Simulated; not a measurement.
Species: Rn4+. Configuration: [Hg] 6p2 (the NIST ground configuration). All-electron calculation, Dirac Kohn-Sham, XLYP, spin-unpolarised, spherical densities, point nucleus; open shells fill j = l - 1/2 first. Program: a radial shooting solver on a logarithmic mesh with Libxc functionals.

Normalised radial functions P(r) = r R(r) (large component), r in bohr:

```
   r/bohr * 6s1/2, o 6d3/2 (the largest magnitude, 0.908, reaches the edge; | marks zero, & curves that meet)
 0.001701                             o *
 0.001981                             o *
 0.002306                             o *
 0.002684                             o  *
  0.00315                             o  *
 0.003667                             o  *
 0.004269                             o  *
  0.00497                             o  *
 0.005786                             o  *
 0.006736                             o  *
 0.007841                             o  *
 0.009202                             o  *
  0.01071                             o *
  0.01247                             o *
  0.01452                             o*
   0.0169                             &
  0.01968                            *o
  0.02291                           * |o
  0.02688                          *  |o
  0.03129                         *   |o
  0.03643                        *    | o
  0.04241                        *    | o
  0.04937                         *   |  o
  0.05748                          *  |  o
  0.06692                            *|   o
  0.07853                             | * o
  0.09142                             |   o*
   0.1064                             |   o *
   0.1239                             |  o   *
   0.1442                             | o   *
   0.1679                             o *
   0.1955                           & |
   0.2294                      *  o   |
    0.267                   *   o     |
   0.3109                    *  o     |
   0.3619                        &    |
   0.4213                           o | *
   0.4905                             | o      *
    0.571                             |    o        *
   0.6701                             |        o    *
   0.7801                             |        *o
   0.9082                             *        o
    1.057                  *          |     o
    1.231         *                   |o
    1.433   *                    o    |
    1.668  *               o          |
    1.958     *       o               |
    2.279         o *                 |
    2.653         o       *           |
    3.088          o           *      |
    3.595              o           *  |
    4.186                  o         *|
    4.873                      o      *
    5.718                          o  *
    6.657                            o*
     7.75                             &
    9.022                             &
```

6s1/2: eigenvalue -60.935 eV, 5 radial nodes at r = 0.0173, 0.0703, 0.181, 0.403, 0.903 bohr, <r> = 1.75 bohr, 90 % of the charge inside 2.49 bohr. 6d3/2 (empty): eigenvalue -26.979 eV, 3 radial nodes at r = 0.167, 0.461, 1.27 bohr, <r> = 2.86 bohr, 90 % of the charge inside 4.09 bohr.

Run time: the run behind this took 0.2 s on one thread (processor not recorded).
